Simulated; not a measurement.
Results of a calculation; reference values are marked as such.
Po XXIX, configuration [Ar] 3d10 4s2 4p5.5 4d10 4f10 5s0.5 (fractional occupations, a model configuration).

Code: a radial shooting solver on a logarithmic mesh with Libxc functionals. Model: Dirac Kohn-Sham, LDA (Slater exchange, Perdew-Wang correlation), spin-unpolarised, spherical densities, finite nucleus; open shells are shared between the two j in proportion to 2j + 1; Fermi nuclear charge, rms radius 5.5628 fm.

Energy parts (eV):
| part | energy |
|---|---|
| total | -594559.39 |
| kinetic | 698838.21 |
| electron-nucleus | -1460206.35 |
| Hartree | 176603.91 |
| exchange-correlation | -9795.16 |

Orbitals (lengths in bohr, moments of r in powers of bohr; <r^-3> diverges for s and p1/2; r(max) is where P^2 peaks; r(90%) holds 90 % of the orbital's charge):
orbital,occ.,eigenvalue (eV),r(max),r(90%),<r^-3>,<1/r>,small-component weight
1s1/2,2,-93857.01,0.009487,0.0286,-,105.1,1.03e-01
2s1/2,2,-17648.73,0.05552,0.102,-,26.10,2.39e-02
2p1/2,2,-17014.54,0.04041,0.0887,-,26.08,2.40e-02
2p3/2,4,-14559.31,0.04836,0.101,25480,20.52,2.10e-02
3s1/2,2,-4935.657,0.1561,0.247,-,9.582,8.11e-03
3p1/2,2,-4646.494,0.1451,0.239,-,9.501,8.07e-03
3p3/2,4,-4092.545,0.1611,0.262,6105,8.044,7.18e-03
3d3/2,4,-3616.091,0.1247,0.236,1076,7.946,7.07e-03
3d5/2,6,-3498.799,0.1290,0.242,868.8,7.627,6.84e-03
4s1/2,2,-1765.716,0.3463,0.517,-,4.186,2.97e-03
4p1/2,1.83333,-1638.286,0.3426,0.521,-,4.090,2.89e-03
4p3/2,3.66667,-1491.291,0.3730,0.564,1643,3.595,2.57e-03
4d3/2,4,-1282.991,0.3606,0.572,272.1,3.434,2.39e-03
4d5/2,6,-1254.318,0.3694,0.584,215.8,3.327,2.31e-03
4f5/2,4.28571,-985.5303,0.3146,0.583,52.73,3.088,2.02e-03
4f7/2,5.71429,-978.0888,0.3182,0.589,50.13,3.049,1.99e-03
5s1/2,0.5,-861.8126,0.6834,0.959,-,2.103,1.22e-03
5p1/2,0,-807.3883,0.6965,0.984,-,2.037,1.17e-03
5p3/2,0,-759.0792,0.7447,1.04,555.7,1.867,1.08e-03
5d3/2,0,-671.3061,0.7722,1.10,90.47,1.759,9.92e-04
5d5/2,0,-661.7552,0.7856,1.11,72.55,1.724,9.73e-04
5f5/2,0,-555.7420,0.8215,1.19,17.39,1.573,8.33e-04
5f7/2,0,-553.2487,0.8268,1.20,16.63,1.562,8.27e-04
6s1/2,0,-515.9232,1.169,1.54,-,1.281,6.70e-04

The highest occupied level is 5s1/2 at -861.81 eV. The density falls to 0.001 e/bohr^3 at r = 1.33 bohr. Summed over all electrons, <r^2> = 5.528 bohr^2, which gives a Langevin (diamagnetic) susceptibility term of -4.38 x 10^-6 cm^3/mol. The electron density at the nucleus is 3.2e+06 e/bohr^3.

Cost: the run behind this needed 0.13 s of wall time on one thread (processor not recorded).
